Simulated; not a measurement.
```yaml
crystal:
  periodic: [false, false, false]
  atoms:
    - {symbol: Pt, position_ang: [-0.006167, 0.001404, 0.065068]}
    - {symbol: I, position_ang: [4.993312, -0.461375, 0.278272]}
    - {symbol: P, position_ang: [0.443415, 4.349218, 0.061502]}
    - {symbol: C, position_ang: [1.969091, 5.696653, 2.851731]}
    - {symbol: C, position_ang: [2.150958, 5.655955, -2.641146]}
    - {symbol: H, position_ang: [-1.884346, 5.680501, -0.024407]}
    - {symbol: H, position_ang: [0.887016, 5.156171, 4.542070]}
    - {symbol: H, position_ang: [2.069479, 7.770543, 2.720305]}
    - {symbol: H, position_ang: [3.881120, 4.894379, 3.007034]}
    - {symbol: H, position_ang: [4.066865, 4.847947, -2.660048]}
    - {symbol: H, position_ang: [1.179588, 5.094957, -4.390958]}
    - {symbol: H, position_ang: [2.248833, 7.731192, -2.531089]}
    - {symbol: I, position_ang: [-5.001741, 0.464572, -0.207454]}
    - {symbol: P, position_ang: [-0.451838, -4.346926, 0.037551]}
    - {symbol: C, position_ang: [-2.344687, -5.705203, 2.587613]}
    - {symbol: C, position_ang: [-1.768773, -5.649948, -2.877160]}
    - {symbol: H, position_ang: [1.868135, -5.673721, 0.271970]}
    - {symbol: H, position_ang: [-1.516057, -5.157501, 4.413416]}
    - {symbol: H, position_ang: [-2.407966, -7.779759, 2.443492]}
    - {symbol: H, position_ang: [-4.265743, -4.918272, 2.472449]}
    - {symbol: H, position_ang: [-3.661640, -4.836774, -3.160716]}
    - {symbol: H, position_ang: [-0.561816, -5.088975, -4.473656]}
    - {symbol: H, position_ang: [-1.887017, -7.725020, -2.785838]}
basis:
  gaussian: {orbitals: def2-SVPD}
hamiltonian: {xc: {name: revPBE}, dispersion: d3bj, pseudopotentials: {relativity: scalar}}
scf: {omitted_lower_state_checks: [starts]}
```

```sh
$ dft run in.yaml --threads 6 --pin off --events-out ev --progress --plain --max-ram 7833MiB
```

Output, abridged:

```
Functional definition: revPBE
  name "revPBE"
  cite "Zhang & Yang, Phys. Rev. Lett. 80, 890 (1998) doi:10.1103/PhysRevLett.80.890"
  cite "Perdew, Burke & Ernzerhof, Phys. Rev. Lett. 77, 3865 (1996) doi:10.1103/PhysRevLett.77.3865"
  parameter kappa = 1.245
  parameter beta = 0.06672455060314922
  exchange = pbe_x(kappa = kappa, mu = beta*pi^2/3)
  correlation = pbe_c(beta = beta)
these checks for a lower state are left out or cut short: starts
3138 factors; their error is unknown
mean field evaluation 1: about -42329.5551 eV, gradient 7.3e1 eV
mean field evaluation 2: about -40931.4428 eV, gradient 5.3e2 eV
mean field evaluation 4: about -41685.5518 eV, gradient 2.0e2 eV
mean field evaluation 8: about -42370.1571 eV, gradient 2.4e0 eV
mean field evaluation 16: about -42370.4094 eV, gradient 4.6e0 eV
mean field evaluation 32: about -42370.4987 eV, gradient 3.3e0 eV
mean field -42370.56776347 eV, -1557.0896455052 hartree, gradient 4.2e-6 eV, S^2 0.000000; 0 other end points of the search recorded, 0 dependent functions left out
reference -42370.56796494 eV, -1557.0896529091 hartree; 68, 68 occupied and 277, 277 virtual orbitals, 3138 factors
Total energy: -42371.49996529 eV, -1557.1239032903 hartree
Relativity: scalar
Checks for a lower state left out: starts
```

In this input the coordinates are in bohr but typed as ångström. The calculation finished and met its thresholds. The result belongs to that input, not to the species as meant.

In the def2 sets I, Pt take a core potential; there is no spin–orbit coupling.

The run behind this (23 atoms in its input) took 47 s (wall time) on 6 threads of Intel Xeon at 2.7 GHz. The host was shared, so the time is rough. The program was a development build.
